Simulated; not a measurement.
# Redistribution: C2H5I + CHF2I → C2H4I2 + CH2F2

Gas-phase species: C2H5I (iodoethane) `CCI`, singlet; CHF2I (difluoroiodomethane) `FC(F)I`, singlet; C2H4I2 (1,2-diiodoethane) `ICCI`, singlet; CH2F2 (difluoromethane) `FCF`, singlet. The partners trade H for I; both sit on C, so the bond types are kept.

Shapes, held fixed at every level: PBE0-D4/def2-TZVP. Flexible molecules stand in one conformer, not always the lowest. Programs: an electronic-structure code. The zero-point and thermal change to 298 K, harmonic and unscaled (PBE0-D4/def2-TZVP), is +3.1 kJ/mol.

| level | kind | ΔH(298 K) (kJ/mol) | less CCSD(T)/def2-TZVPP |
| --- | --- | --- | --- |
| PBE-D4/def2-TZVPP | GGA | -5.5 | +14.0 |
| r2SCAN-D4/def2-TZVPP | meta-GGA | -5.2 | +14.3 |
| r2SCAN0-D4/def2-TZVPP | global hybrid | -10.7 | +8.8 |
| MP2/def2-SVP | perturbation theory | -19.9 | -0.4 |
| MP2/def2-TZVPP | perturbation theory | -24.6 | -5.1 |
| CCSD/def2-TZVPP | coupled cluster or CI | -20.2 | -0.7 |
| CCSD(T)/def2-TZVPP | coupled cluster or CI | -19.5 | 0.0 |

The highest level, CCSD(T)/def2-TZVPP, gives ΔH(298 K) = -19.5 kJ/mol; the levels span -24.6 to -5.2. The column of differences is taken from that level and isn't an error. No measured value is set beside it here. For atoms past krypton def2 sets carry core potentials with scalar relativity. Outer-core shells of I are correlated, in sets that cover them unevenly.

Cost: 24 timed runs behind this (inputs of 5 to 8 atoms) took 0.3 to 51 s of wall time each (median 2.6 s), on 2 to 4 threads of Arm Neoverse V2 or Intel Xeon 6975P-C (where recorded). Among them: PBE-D4/def2-TZVPP single point (4 runs), 0.5 to 1.4 s each; PBE0-D4/def2-TZVP vibrational analysis (4 runs), 7 to 51 s each. This isn't a like-for-like benchmark. Some hosts were shared, and the program was a development build.
